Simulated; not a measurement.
Yb, 70 electrons, occupied as [Kr] 4d10 4f14 5s1 5p6 6s2 6p1 (not the ground configuration). Method: scalar-relativistic Kohn-Sham, PBE, spin-polarised, spherical densities, finite nucleus; open shells are filled with parallel spins first (spin-orbit coupling, left out, can overturn this in heavy ions); Fermi nuclear charge, rms radius 5.3108 fm; computed with a radial shooting solver on a logarithmic mesh with Libxc functionals.

Unscreened Slater integrals over Kohn-Sham orbitals (hartree). They are taken over the spin-up orbitals.

\begin{tabular}{lr}
integral & value \\ \hline
F0(6p,6p) & 0.18848 \\
F2(6p,6p) & 0.10112 \\
F0(6p,6s) & 0.21361 \\
G1(6p,6s) & 0.12573 \\
F0(6p,4f) & 0.24953 \\
F2(6p,4f) & 0.023401 \\
G2(6p,4f) & 0.0058945 \\
G4(6p,4f) & 0.0052281 \\
F0(6p,5p) & 0.24240 \\
F2(6p,5p) & 0.045520 \\
G0(6p,5p) & 0.0080876 \\
G2(6p,5p) & 0.010624 \\
F0(6s,6s) & 0.25724 \\
F0(6s,4f) & 0.33640 \\
G3(6s,4f) & 0.011248 \\
F0(6s,5p) & 0.32196 \\
G1(6s,5p) & 0.023526 \\
F0(4f,4f) & 1.2345 \\
F2(4f,4f) & 0.57237 \\
F4(4f,4f) & 0.35640 \\
F6(4f,4f) & 0.25566 \\
F0(4f,5p) & 0.76763 \\
F2(4f,5p) & 0.25928 \\
G2(4f,5p) & 0.13823 \\
G4(4f,5p) & 0.10537 \\
F0(5p,5p) & 0.63937 \\
F2(5p,5p) & 0.34378 \\
\end{tabular}

Derived for the open shells (J is the average intra-shell exchange parameter used in DFT+U). 6p: J = F2/5 = 0.02022 hartree.

The calculation behind this took 0.41 s (wall time) on one thread (processor not recorded).
